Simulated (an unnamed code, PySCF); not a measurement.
This PySCF input computes a CAM-B3LYP/def2-TZVPD energy:

```python
from pyscf import gto, scf, dft

mol = gto.M(
    atom='''
    C     2.05694145   -0.34758005   -0.17979980
    Sn   -0.15069884   -0.22201354   -0.16026862
    O    -0.44845182    1.64775358   -0.76955506
    O    -0.77341735   -0.02343110    1.73596647
    H     2.39635422    0.06515808   -1.12655454
    H     2.37328770    0.27037692    0.65899497
    H     2.37559315   -1.37895804   -0.05849340
    H    -1.16734786    2.07951672   -0.29307302
    H    -1.00964072   -0.84451600    2.18006480
    ''',
    basis='def2-tzvpd',
    ecp='def2-tzvp',
    charge=0,
    spin=1,
    verbose=4,
)

mf = dft.UKS(mol, xc='camb3lyp').density_fit(auxbasis='def2-universal-jkfit')
mf.grids.level = 3
mf.conv_tol = 1e-9
mf.max_cycle = 100
mf.max_memory = 1500
mf.kernel()
if not mf.converged:
    mf = mf.newton()
    mf.kernel(mf.make_rdm1())
for _ in range(2):
    mo, _, stable, _ = mf.stability(return_status=True)
    if stable:
        break
    mf.kernel(mf.make_rdm1(mo, mf.mo_occ))
mf.analyze()
```

Problem. Write an input for the same energy in the unnamed code and say what it gives.

Solution. 
Unnamed-code input:
```yaml
crystal:
  periodic: [false, false, false]
  atoms:
    - {symbol: C, position_ang: [2.05694145, -0.34758005, -0.17979980]}
    - {symbol: Sn, position_ang: [-0.15069884, -0.22201354, -0.16026862]}
    - {symbol: O, position_ang: [-0.44845182, 1.64775358, -0.76955506]}
    - {symbol: O, position_ang: [-0.77341735, -0.02343110, 1.73596647]}
    - {symbol: H, position_ang: [2.39635422, 0.06515808, -1.12655454]}
    - {symbol: H, position_ang: [2.37328770, 0.27037692, 0.65899497]}
    - {symbol: H, position_ang: [2.37559315, -1.37895804, -0.05849340]}
    - {symbol: H, position_ang: [-1.16734786, 2.07951672, -0.29307302]}
    - {symbol: H, position_ang: [-1.00964072, -0.84451600, 2.18006480]}
basis:
  gaussian:
    orbitals: def2-TZVPD
hamiltonian:
  xc: {name: CAM-B3LYP}
magnetization: {spin_polarized: true, initial_magnetization: 1}
output: {forces: true}
```
It gives -405.87873 Eh, and PySCF -405.87881 Eh, a difference of 0.08 mEh, from the treatment of integrals and grids.

It need not be the lowest isomer of its formula.
